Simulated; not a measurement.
Two isomers of C3H10Si2: A = `C[SiH]1C[SiH2]C1`, B = `C=C(C)[SiH2][SiH3]`.

Computed with an electronic-structure code on PBE0-D4/def2-TZVP structures; ΔE is electronic, products minus reactants. CBS: MP2 limit from def2 TZ/QZ plus the TZ coupled-cluster correction, frozen cores. Functionals use def2-TZVPP. B3LYP here is the variant with VWN-RPA as its local correlation; programs differ in this. Each species was taken in one conformer, which may not be the lowest.

A:

```xyz
15

C     1.172    1.294    1.442
Si    0.042    0.780    0.047
C    -1.354   -0.427    0.482
Si   -0.887   -1.369   -1.090
C     0.753   -0.437   -1.220
H     0.631    1.896    2.178
H     1.580    0.419    1.953
H     2.008    1.889    1.065
H    -0.505    1.987   -0.637
H    -2.368   -0.042    0.574
H    -1.116   -1.007    1.379
H    -0.790   -2.851   -0.960
H    -1.801   -1.054   -2.222
H     1.577   -1.020   -0.797
H     1.058   -0.058   -2.194
```

B:

```xyz
15

C     0.2839   -2.0242    0.7568
C     0.5180   -0.8921    0.0949
C     0.9408   -0.8859   -1.3435
Si    0.2901    0.7510    0.9626
Si   -1.4816    1.9532    0.0099
H     0.3902   -2.9950    0.2763
H    -0.0193   -2.0317    1.7987
H     1.0321   -1.9007   -1.7382
H     1.9045   -0.3819   -1.4676
H     0.2240   -0.3409   -1.9661
H     1.5278    1.5738    0.8331
H     0.0199    0.5167    2.4076
H    -2.7616    1.2124    0.1765
H    -1.2473    2.1538   -1.4475
H    -1.6214    3.2915    0.6464
```

Q: Which isomer does CCSD(T)/CBS put lower? Give the gap. (Estimate.)

A: The calculation gave: A, by 141.1 kJ/mol.

Q: Give E(B) − E(A) in kJ/mol with CCSD/def2-TZVPP, B3LYP, MP2/def2-TZVPP, PBE0-D4, HF/def2-TZVPP, CCSD(T)/def2-TZVPP, ωB97M-V. (An estimate is asked.)

A: The calculation gave: CCSD/def2-TZVPP 135.8, B3LYP 121.8, MP2/def2-TZVPP 155.6, PBE0-D4 148.6, HF/def2-TZVPP 114.1, CCSD(T)/def2-TZVPP 135.4, ωB97M-V 153.9. None reverses the order clearly.

Largest T1 diagnostic: 0.012.

In def2-TZVPP, CCSD(T) changes the Hartree–Fock value by +21.3 kJ/mol (the triples alone add −0.3 kJ/mol) and MP2 changes it by +41.5 kJ/mol. From PBE to PBE0 (25 % exact exchange), in def2-TZVPP and without D4, E(B) − E(A) moves by +13.0 kJ/mol.

Wall times of runs on species here (15 atoms): PBE0-D4/def2-TZVPP single point (2 runs), 3.7 to 4.8 s each; B97M-V/def2-TZVPP single point, 14 s; wB97M-V/def2-TZVPP single point (2 runs), 13 to 18 s each; PBE0-D4/def2-TZVP relaxation (2 runs), 37 to 82 s each; PBE0-D4/def2-TZVP vibrational analysis, 4.9 min; CCSD(T)/def2-TZVPP single point (2 runs), 9.5 to 18 min each. They ran on 4 threads of AMD EPYC 7B13 or Arm Neoverse V2. The hosts were shared with other jobs. The program was a development build.
